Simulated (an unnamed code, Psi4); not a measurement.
Intermolecular potential of CH6Si ··· CO (SMILES C[SiH3] and [C-]#[O+]). Monomers: optimised at B3LYP-D3(BJ) (def2-TZVP), held rigid. Orientation: a higher rigid-body minimum at GFN2-xTB. R is the distance of the centres of mass, along which the second monomer moves.

Geometry at R = 4.34 Å (first 8 atoms: monomer A):
```
10

Si    -0.8816     0.1042    -0.0221
C      0.9810    -0.1160     0.0246
H     -1.4881    -0.7908    -1.0378
H     -1.2337     1.5039    -0.3649
H     -1.4788    -0.2165     1.2974
H      1.2448    -1.1447     0.2765
H      1.4317     0.5408     0.7708
H      1.4248     0.1190    -0.9445
C      2.9586     0.9290     2.2409
O      3.6102     0.0352     2.4458
```

Methods: SAPT0/jun-cc-pVDZ, frozen core (Psi4); PBE0/def2-TZVP, counterpoise-corrected (Psi4); PBE/def2-TZVP, counterpoise-corrected (Psi4); wB97X-D/def2-TZVP, counterpoise-corrected (Psi4); MP2/aug-cc-pVTZ = DF-MP2/aug-cc-pVTZ, frozen core, counterpoise-corrected (Psi4); CCSD(T)/aug-cc-pVDZ = unnamed code with CCSD(T) on RHF/aug-cc-pVDZ, frozen core, counterpoise-corrected.

Cost and agreement with CCSD(T)/aug-cc-pVDZ over the 11 points of the scan, with CCSD(T)/aug-cc-pVDZ as yardstick. Costs are rough ratios of core time within Psi4 on shared cores, each with its mean field (Kohn-Sham runs search longer for lower solutions than correlated ones do); the miss is the largest difference from CCSD(T) of the interaction energy, in kJ/mol.

Which is the cheapest of these levels that stays within 6.4 kJ/mol of CCSD(T)/aug-cc-pVDZ?

SAPT0/jun-cc-pVDZ.

```csv
level,relative cost,largest difference
SAPT0/jun-cc-pVDZ,1,4.69
PBE0/def2-TZVP,1,9.99
PBE/def2-TZVP,2,14.04
wB97X-D/def2-TZVP,2,7.20
MP2/aug-cc-pVTZ,3,5.62
```

Costs within a factor of two of each other count as equal.
